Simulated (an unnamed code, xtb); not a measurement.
Molecule: C$_{3}$H$_{6}$O$_{2}$ (charge 0, singlet). SMILES: CCC(=O)O
Structure (B3LYP-D3(BJ)/def2-TZVP (unnamed code) minimum search):
```xyz
11

C     -1.9343     0.0872     0.3554
C     -0.7544     0.3524    -0.5673
C      0.5650    -0.0805     0.0182
O      0.7311    -0.5879     1.0962
O      1.5915     0.1712    -0.8309
H     -1.8180     0.6163     1.3009
H     -2.0216    -0.9749     0.5833
H     -2.8622     0.4170    -0.1129
H     -0.8697    -0.1616    -1.5256
H     -0.6681     1.4140    -0.8150
H      2.4015    -0.1308    -0.3911
```
Charge 0, spin multiplicity 1.

Harmonic wavenumbers from GFN2-xTB (xtb, at its own minimum), cm⁻¹: 28, 174, 228, 447, 510, 597, 651, 814, 847, 1038, 1062, 1095, 1136, 1211, 1216, 1325, 1411, 1439, 1486, 1497, 1802, 2971, 2986, 3048, 3052, 3058, 3450.

**Question.** Give the harmonic wavenumbers at B3LYP-D3(BJ)/def2-TZVP (unnamed code, finite differences of forces, unscaled).

**Answer.** 52, 209, 253, 468, 520, 615, 655, 817, 817, 1015, 1084, 1114, 1162, 1287, 1305, 1405, 1424, 1462, 1495, 1503, 1815, 3042, 3051, 3066, 3114, 3120, 3728 cm⁻¹. Zero-point energy 56.6 kcal/mol.

**Question.** From these and the geometry, give the ideal-gas thermochemistry at 298.15 K and 1 atm (rigid rotor, harmonic oscillator).

**Answer.** Point group Cs, rotational symmetry number 1. Rotational constants 10.21, 3.81, 2.872 GHz. S(trans) 38.82, S(rot) 25.47, S(vib) 11.41, S(elec, spin only) 0.00, S 75.7 cal/(mol K). H(298) - H(0) 4.19 kcal/mol; G - E(el) 38.2 kcal/mol.
